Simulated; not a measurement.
The numbers below are computed, except where a source is named.
Pa IV, configuration [Rn] 5f2. Level of theory: scalar-relativistic Kohn-Sham, PBEsol, spin-polarised, spherical densities, finite nucleus; open shells are filled with parallel spins first (spin-orbit coupling, left out, can overturn this in heavy ions); Fermi nuclear charge, rms radius 5.6995 fm (a radial shooting solver on a logarithmic mesh with Libxc functionals).

X-ray form factor f0, the Fourier transform of the density (f0(0) = 88):

| sin(theta)/lambda (1/angstrom) | f0 (electrons) |
|---|---|
| 0.05 | 87.057 |
| 0.1 | 84.433 |
| 0.15 | 80.652 |
| 0.2 | 76.326 |
| 0.25 | 71.955 |
| 0.3 | 67.840 |
| 0.4 | 60.707 |
| 0.5 | 54.792 |
| 0.6 | 49.683 |
| 0.8 | 41.276 |
| 1 | 34.872 |
| 1.25 | 28.707 |
| 1.5 | 23.829 |
| 2 | 17.320 |

Time and hardware: the run behind this took 0.31 s on one thread (processor not recorded).
